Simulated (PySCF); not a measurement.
GaH6NO3, neutral, multiplicity 1. Atoms are numbered in the order given.

```xyz
11

Ga     0.0000     0.0000     0.1914
O      1.3245     1.2053     0.4537
H      2.0186     0.8567     1.0262
O      0.3815    -1.7497     0.4537
H     -0.2673    -2.1766     1.0262
O     -1.7061     0.5444     0.4537
H     -1.7513     1.3198     1.0262
N      0.0000     0.0000    -1.8862
H     -0.9148     0.2941    -2.2325
H      0.2027    -0.9393    -2.2325
H      0.7121     0.6452    -2.2325
```
Charge 0, spin multiplicity 1.

Coordinates come from a r2SCAN-D4/def2-SVP optimisation. Other conformers were not sampled.

The numbers are results of PBE/pcSseg-1 in PySCF, not measurements.

GIAO shieldings, no solvent; atoms alike by connectivity are averaged. δ = σ(ref) − σ: ¹⁷O against H2O (σ = 334.3 ppm); ¹H against TMS (σ = 31.49 ppm); ¹⁵N against NH3 (σ = 267.0 ppm), references at their B3LYP-D3(BJ)/def2-TZVP geometries, non-relativistic.

```
nucleus         atoms  count  δ (ppm)
-------  ------------  -----  -------
¹⁷O        O2, O4, O6      3     28.6
¹H       H9, H10, H11      3     2.15
¹H         H3, H5, H7      3     0.50
¹⁵N                N8      1     44.7
```
